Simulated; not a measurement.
Geometry optimisation, DFT PBE, scalar-relativistic, plane waves, PAW.

input.yaml

```yaml
crystal:
  lattice:
    - [4.58, 0.0, 0.0]
    - [2.29, 3.966396, 0.0]
    - [0.0, 0.0, 14.58843]
  atoms:
    - { symbol: Be, position: [0.0, 0.0, 0.0685475] }
    - { symbol: Be, position: [0.5, 0.0, 0.0685475] }
    - { symbol: Be, position: [0.0, 0.5, 0.0685475] }
    - { symbol: Be, position: [0.5, 0.5, 0.0685475] }
    - { symbol: Be, position: [-0.1666667, 0.3333333, 0.1915364] }
    - { symbol: Be, position: [0.3333333, 0.3333333, 0.1915364] }
    - { symbol: Be, position: [-0.1666667, 0.8333333, 0.1915364] }
    - { symbol: Be, position: [0.3333333, 0.8333333, 0.1915364] }
    - { symbol: Be, position: [0.0, 0.0, 0.3145253] }
    - { symbol: Be, position: [0.5, 0.0, 0.3145253] }
    - { symbol: Be, position: [0.0, 0.5, 0.3145253] }
    - { symbol: Be, position: [0.5, 0.5, 0.3145253] }
    - { symbol: Pt, position: [0.277849, 0.7192863, 0.4619023] }
basis:
  ecutwfc: 420.0
kpoints:
  mp_grid: { grid: [6, 6, 1] }
hamiltonian:
  xc: pbe
scf:
  occupations: { method: gaussian, width: 0.1 }
  lower_state_search: "off"
relax:
  f_tol: 0.03
  max_steps: 60
  adjacent_minimum: "off"
  constraints: [{ sites: [0, 1, 2, 3] }]
output:
  write_density: true
  write_potential: true
  elf: true
  volumetric_format: npy
```

Run as:

```bash
$ dft run input.yaml --threads 2 --pin off --max-ram 5120MiB --backend cpu --events-out ev --progress --plain --runs-dir out
```

**Question.** Where does it end, and by what steps?

**Answer.** It converged. Limits of this set-up: coarse k mesh, thin slab, slab without dipole correction. After 7 steps the energy has fallen by 1.269 eV; Pt13 moved furthest, 0.61 Å.

```
step  energy less start (eV)  largest force component (eV/Å)  accepted
   0                  0.0000                           3.518       yes
   1                 -0.7215                           2.371       yes
   2                 -1.1199                           0.437       yes
   3                 -1.2510                           0.240       yes
   4                 -1.2586                           0.061       yes
   5                 -1.2664                           0.063       yes
   6                 -1.2685                           0.032       yes
   7                 -1.2690                           0.005       yes
```

```xyz
13
Lattice="4.5800 0.0000 0.0000 2.2900 3.9664 0.0000 0.0000 0.0000 14.5884" Properties=species:S:1:pos:R:3
Be 0.000 0.000 1.000
Be 2.290 0.000 1.000
Be 1.145 1.983 1.000
Be 3.435 1.983 1.000
Be 0.024 1.336 2.837
Be 2.277 1.316 2.869
Be 1.133 3.297 2.869
Be 3.419 3.296 2.762
Be -0.031 0.063 4.565
Be 2.288 -0.001 4.726
Be 1.218 2.025 4.845
Be 3.474 1.925 4.565
Pt 3.161 3.147 6.259
```

Run time: 38 s on 2 threads of Intel(R) Xeon(R) Platinum 8488C (Sapphire Rapids), with other jobs on the host, peak memory 0.6 GiB.
